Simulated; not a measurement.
Cf23+, configuration [Xe] 4f14 5d7. All-electron calculation, scalar-relativistic Kohn-Sham, PBE, spin-polarised, spherical densities, finite nucleus; open shells are filled with parallel spins first (spin-orbit coupling, left out, can overturn this in heavy ions); Fermi nuclear charge, rms radius 5.84 fm (estimated from 0.836 A^(1/3) + 0.57 fm). Program: a radial shooting solver on a logarithmic mesh with Libxc functionals.

Normalised radial functions P(r) = r R(r), r in bohr:

r,5p up
0.001773,0.0188
0.002688,0.0357
0.004074,0.0669
0.006176,0.1219
0.009362,0.2110
0.01408,0.3317
0.02134,0.4500
0.03235,0.4442
0.04904,0.1394
0.07434,-0.4261
0.1127,-0.6057
0.1695,0.2230
0.2569,0.9152
0.3894,-0.2803
0.5903,-1.5310
0.8948,-0.8709
1.346,-0.1234
2.04,-0.0026
3.092,0.0000

5p up: eigenvalue -773.29 eV, 3 radial nodes at r = 0.0548, 0.156, 0.365 bohr, <r> = 0.634 bohr, 90 % of the charge inside 0.891 bohr.

The calculation behind this took 0.27 s of wall time on one thread (processor not recorded).
